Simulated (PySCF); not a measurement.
An unknown gives this computed stick spectrum. Theory: TDDFT PBE0/def2-SVPD, vertical, gas phase, core orbitals frozen in the response in PySCF 2.14.0, density-fitted response routines. Geometries: GFN2-xTB, one conformer each.

```json
{"state": "S1", "E (eV)": "4.83", "f": "0.040", "main configurations (H = HOMO, L = LUMO)": "H→L (88%), H-1→L+1 (11%)"}
{"state": "S2", "E (eV)": "5.45", "f": "0.029", "main configurations (H = HOMO, L = LUMO)": "H→L+2 (62%), H→L+1 (31%)"}
{"state": "S3", "E (eV)": "5.64", "f": "0.095", "main configurations (H = HOMO, L = LUMO)": "H→L+1 (52%), H→L+2 (32%), H-1→L (14%)"}
{"state": "S4", "E (eV)": "6.10", "f": "0.0002", "main configurations (H = HOMO, L = LUMO)": "H→L+3 (88%)"}
{"state": "S5", "E (eV)": "6.24", "f": "0.0026", "main configurations (H = HOMO, L = LUMO)": "H→L+4 (87%)"}
{"state": "S6", "E (eV)": "6.50", "f": "0.212", "main configurations (H = HOMO, L = LUMO)": "H-1→L+1 (44%), H-1→L (29%)"}
{"state": "S7", "E (eV)": "6.65", "f": "0.458", "main configurations (H = HOMO, L = LUMO)": "H-1→L (44%), H-1→L+1 (22%), H-1→L+2 (17%)"}
{"state": "S8", "E (eV)": "6.70", "f": "0.147", "main configurations (H = HOMO, L = LUMO)": "H-1→L+2 (75%), H-1→L+1 (10%)"}
```

Triplets computed (Tamm–Dancoff): 3.90, 4.00, 4.56 eV.

Orbital energies (eV): HOMO-3 -9.43, HOMO-2 -8.73, HOMO-1 -6.91, HOMO -5.85, LUMO 0.03, LUMO+1 0.42, LUMO+2 0.81.

Question: Which candidate is it? All have the formula C7H9N.
A. `C[C@H]1CCC=C1C#N`
B. `C(=C[C@@H](C#N)C)=CC`
C. `c1c(cc(cc1)C)N`
D. `C1(C)C[C@@H](C#N)CC=1`

Answer: C. Its S1, at 4.83 eV, is the lowest among the candidates; the nearest of the others has S1 at 5.74 eV. S1 is HOMO→LUMO (88%), HOMO-1→LUMO+1 (11%). Löwdin shares by element: HOMO carbon 44% or more, nitrogen 26% (atoms not listed hold the other 30%); LUMO carbon 69% or more (atoms not listed hold the other 31%). At the same level the other candidates give, for their lowest levels:
- `CC=C=C[C@H](C)C#N`: 5.74 eV (f 0.003); 6.14 eV (f 0.002); 6.83 eV (f 0.016); 7.02 eV (f 0.162); 7.28 eV (f 0.041); T1 4.54 eV; HOMO -7.67, LUMO -0.23 eV
- `CC1=CC[C@H](C#N)C1`: 6.34 eV (f 0.001); 6.93 eV (f 0.085); 6.98 eV (f 0.180); 7.30 eV (f 0.024); 7.40 eV (f 0.002); T1 4.35 eV; HOMO -7.21, LUMO 0.25 eV
- `C[C@H]1CCC=C1C#N`: 5.86 eV (f 0.290); 6.32 eV (f 0.004); 6.83 eV (f 0.001); 6.89 eV (f 0.002); 7.25 eV (f 0.003); T1 3.56 eV; HOMO -7.55, LUMO -1.22 eV

Conformer computed: `[CH3:1][c:2]1[cH:3][cH:4][cH:5][c:6]([NH2:7])[cH:8]1`: H–N7–C6–C5 -22°, H–N7–C6–C5 -161°.

Cost: 4 timed runs behind this (TDDFT PBE0/def2-SVPD; inputs of 17 atoms) took 41 s to 2 min of wall time each, on one thread of Arm Neoverse V1 or Intel Xeon Platinum 8259CL (where recorded). Some hosts were shared with other jobs, which can slow a run.
